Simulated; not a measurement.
The numbers below are computed, except where a source is named.
Am10+, 85 electrons, occupied as [Hg] 5f3 6p2.

Code: a radial shooting solver on a logarithmic mesh with Libxc functionals. Model: Dirac Kohn-Sham, BLYP, spin-unpolarised, spherical densities, finite nucleus; open shells fill j = l - 1/2 first; Fermi nuclear charge, rms radius 5.9048 fm.

Energy parts (eV):
part                       energy
total                  -829218.17
kinetic                1032434.81
electron-nucleus      -2142770.27
Hartree                 294828.73
exchange-correlation    -13711.43

Orbitals (lengths in bohr, moments of r in powers of bohr):
orbital  occ.  eigenvalue (eV)       <r^4>      <r>   <1/r>
1s1/2       2        -125240.6   1.652e-07  0.01302   129.8
2s1/2       2        -23804.33  0.00002204  0.05379   33.07
2p1/2       2        -23014.68  0.00001244  0.04333   33.08
2p3/2       4        -18519.58  0.00002483  0.05397   23.66
3s1/2       2        -6184.731   0.0007823   0.1402   11.99
3p1/2       2        -5818.201   0.0006578   0.1314   11.91
3p3/2       4        -4773.756    0.001087   0.1505   9.417
3d3/2       4        -4188.479   0.0006821   0.1295   9.321
3d5/2       6        -3980.398   0.0007860   0.1351   8.835
4s1/2       2        -1716.859     0.01560   0.3038   5.148
4p1/2       2        -1548.726     0.01571   0.3014   5.042
4p3/2       4        -1271.758     0.02469   0.3386   4.185
4d3/2       4        -1003.042     0.02538   0.3340   4.009
4d5/2       6        -952.6104     0.02869   0.3449   3.838
4f5/2       6        -599.0082     0.02877   0.3309   3.585
4f7/2       8        -585.4852     0.03050   0.3362   3.521
5s1/2       2        -501.2887      0.2651   0.6245   2.318
5p1/2       2        -433.8537      0.3105   0.6459   2.210
5p3/2       4        -364.6690      0.4837   0.7224   1.893
5d3/2       4        -264.5233      0.7397   0.7920   1.687
5d5/2       6        -253.8879      0.8345   0.8167   1.624
6s1/2       2        -184.7023       4.275    1.264   1.074
6p1/2       2        -161.4244       5.631    1.350  0.9968
6p3/2       0        -144.7712       8.280    1.490  0.8834
5f5/2       3        -142.8125       2.404    1.032   1.246
5f7/2       0        -141.0330       2.534    1.046   1.226

The highest occupied level is 5f5/2 at -142.81 eV. The configuration is held as typed, so some empty levels lie below it. The density falls to 0.001 e/bohr^3 at r = 2.62 bohr. The electron density at the nucleus is 7.887e+06 e/bohr^3.

Run time: the run behind this took 0.19 s of wall time on one thread (processor not recorded).
